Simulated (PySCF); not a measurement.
## Two-component Hartree-Fock for Es(68+) (einsteinium, charge +68)

Start: [Ar] 3d10 4s2 4p1; 4p1/2 filled at m_j = +1/2. Calculated with PySCF 2.14 in an even-tempered Gaussian basis (15 s from 14 bohr⁻², ratio 2.8; 14 p from 18 bohr⁻², ratio 2.8; 8 d from 31 bohr⁻², ratio 2.8; 4 f from 70 bohr⁻², ratio 3): generalised Hartree-Fock with the X2C-1e Hamiltonian and a Gaussian nucleus; one run each with spin-orbit coupling (SO) switched off, then screened by Boettger's factors.

```json
{"spinor shell": "1s1/2", "electrons": "2", "ε, spin-free (eV)": "-143877.5", "ε, screened SO (eV)": "-143747.0", "weight of nominal j (screened SO)": "1.000", "rms radius, screened SO (bohr)": "0.0136"}
{"spinor shell": "2s1/2", "electrons": "2", "ε, spin-free (eV)": "-31453.7", "ε, screened SO (eV)": "-31410.8", "weight of nominal j (screened SO)": "1.000", "rms radius, screened SO (bohr)": "0.0551"}
{"spinor shell": "2p1/2", "electrons": "2", "ε, spin-free (eV)": "-26342.0", "ε, screened SO (eV)": "-30515.6", "weight of nominal j (screened SO)": "1.000", "rms radius, screened SO (bohr)": "0.0458"}
{"spinor shell": "2p3/2", "electrons": "4", "ε, spin-free (eV)": "-26342.0", "ε, screened SO (eV)": "-24944.1", "weight of nominal j (screened SO)": "1.000", "rms radius, screened SO (bohr)": "0.0562"}
{"spinor shell": "3s1/2", "electrons": "2", "ε, spin-free (eV)": "-11268.3", "ε, screened SO (eV)": "-11253.2", "weight of nominal j (screened SO)": "1.000", "rms radius, screened SO (bohr)": "0.140"}
{"spinor shell": "3p1/2", "electrons": "2", "ε, spin-free (eV)": "-9838.3", "ε, screened SO (eV)": "-10862.7", "weight of nominal j (screened SO)": "1.000", "rms radius, screened SO (bohr)": "0.132"}
{"spinor shell": "3p3/2", "electrons": "4", "ε, spin-free (eV)": "-9838.3", "ε, screened SO (eV)": "-9480.1", "weight of nominal j (screened SO)": "1.000", "rms radius, screened SO (bohr)": "0.150"}
{"spinor shell": "3d3/2", "electrons": "4", "ε, spin-free (eV)": "-8749.1", "ε, screened SO (eV)": "-8906.6", "weight of nominal j (screened SO)": "1.000", "rms radius, screened SO (bohr)": "0.129"}
{"spinor shell": "3d5/2", "electrons": "6", "ε, spin-free (eV)": "-8749.1", "ε, screened SO (eV)": "-8634.2", "weight of nominal j (screened SO)": "1.000", "rms radius, screened SO (bohr)": "0.134"}
{"spinor shell": "4s1/2", "electrons": "2", "ε, spin-free (eV)": "-5486.4", "ε, screened SO (eV)": "-5482.0", "weight of nominal j (screened SO)": "1.000", "rms radius, screened SO (bohr)": "0.287"}
{"spinor shell": "4p1/2", "electrons": "1", "ε, spin-free (eV)": "-4993.7", "ε, screened SO (eV)": "-5340.9", "weight of nominal j (screened SO)": "1.000", "rms radius, screened SO (bohr)": "0.276"}
```

| quantity | spin-free | screened SO |
| --- | --- | --- |
| E (hartree) | -29560.82155 | -29709.55760 |
| M_J | 1/2 | 1/2 |
| ⟨J²⟩ | 1.146 | 0.750 |
| ⟨L²⟩ | 2.001 | 2.198 |
| ⟨S²⟩ | 0.750 | 0.947 |

Each row is a mean over spinors that exchange with the open shell spreads, by up to 11.620 eV (3p1/2).

Breit and QED terms are absent; they matter most for the inner s and p1/2 levels.

Densities and radii are taken from the X2C orbitals without a picture-change correction, which distorts them close to the nucleus.

Without spin-orbit coupling the j labels of p, d and f shells carry no meaning; the spin-free column gives the mean over the occupied spinors of each nl shell, and its ⟨J²⟩ belongs to a mixture of degenerate components.
